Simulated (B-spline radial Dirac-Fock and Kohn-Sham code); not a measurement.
## Compton profile of Th⁶⁰⁺

System: the Th⁶⁰⁺ ion in the configuration [Ar] 3d10 4s2.

Level of theory: the impulse approximation on Dirac-Fock orbitals of the configuration average with a finite nucleus; an atomic code on a B-spline grid. pz is in atomic units of momentum; subshell profiles are per electron, for a selection of subshells; open shells are spread over both j values by their weights.

```
  pz   J total   J 2p1/2   J 3d3/2   J 3d5/2   J 4s1/2
   0    0.9353    0.0132    0.0242    0.0249    0.0977
0.45    0.9326    0.0132    0.0242    0.0249    0.0966
0.66    0.9296    0.0132    0.0242    0.0249    0.0953
0.96    0.9233    0.0132    0.0242    0.0249    0.0927
 1.4    0.9105    0.0132    0.0242    0.0249    0.0874
   2    0.8871    0.0132    0.0242    0.0249    0.0779
   3    0.8387    0.0132    0.0242    0.0249    0.0590
 4.3    0.7725    0.0132    0.0242    0.0249    0.0360
 6.3    0.6896    0.0132    0.0240    0.0247    0.0170
 9.2    0.5947    0.0131    0.0231    0.0237    0.0137
  13    0.4518    0.0127    0.0200    0.0202   0.00864
  20    0.2422    0.0112    0.0111    0.0107   0.00165
  29    0.1162   0.00818   0.00356   0.00322   0.00120
  42   0.04663   0.00427  0.000605  0.000499  0.000196
  61   0.01708   0.00145  5.91e-05  4.28e-05  5.00e-05
  89  0.006006  0.000329  3.96e-06  2.35e-06  3.74e-05
 130  0.001914  5.97e-05    < 1e-6    < 1e-6  1.40e-05
```

J(0) = 0.9353. The 4s1/2 subshell gives the largest part, 21 %.

Mean momentum ⟨p⟩ by subshell (a.u.): 1s1/2 107, 2s1/2 38.1, 2p1/2 49.5, 2p3/2 40.4, 3s1/2 19.5, 3p1/2 23.1, 3p3/2 20.5, 3d3/2 24.4, 3d5/2 23.6, 4s1/2 12.3.

Values without a named source are computed, but for edge energies of neutral atoms, which are taken from tables.
